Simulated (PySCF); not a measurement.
Positional isomers: azulene fluoro+boryl. All species are isolated molecules in the gas phase. One relaxed conformer stands for each flexible species; it need not be the lowest. Strings in code marks are SMILES.

The S1–T1 gap (TDA) from two functionals at the same geometries (B3LYP-D3(BJ)/def2-SVP), both in PySCF: PBE-D3(BJ)/def2-TZVP and TPSSh-D3(BJ)/def2-TZVP. Excitations are Tamm–Dancoff values on a coarser integration grid. The basis has no diffuse functions, so Rydberg states are missing or too high.

| species | PBE-D3(BJ)/def2-TZVP (eV) | TPSSh-D3(BJ)/def2-TZVP (eV) |
|---|---|---|
| `Bc1c(F)cc2cccccc1-2` | 0.43 | 0.50 |
| `c1(c(F)cccc2-c1ccc2)B` | 0.38 | 0.51 |
| `Bc1cc(F)c2cccccc1-2` | 0.40 | 0.44 |
| `Bc1cc2ccc(F)ccc-2c1` | 0.40 | 0.43 |
| `c1c2-c(cc(ccc2)F)cc1B` | 0.51 | 0.55 |
| `c12cc(B)c(F)ccc-2ccc1` | 0.64 | 0.69 |
| `Bc1cc2c(ccccc-2c1)F` | 0.45 | 0.49 |
| `c12-c(ccc1)c(ccc(B)c2)F` | 0.55 | 0.61 |
| `Fc1ccccc2c(B)ccc1-2` | 0.38 | 0.43 |
| `Bc1ccc2cc(F)cc-2cc1` | 0.51 | 0.55 |

Over these rows, drawn at random from the members with no instability flagged (it was tested for open shells, ions and some series alone), PBE minus TPSSh-D3(BJ): mean -0.05 eV, from -0.13 eV to -0.04 eV.
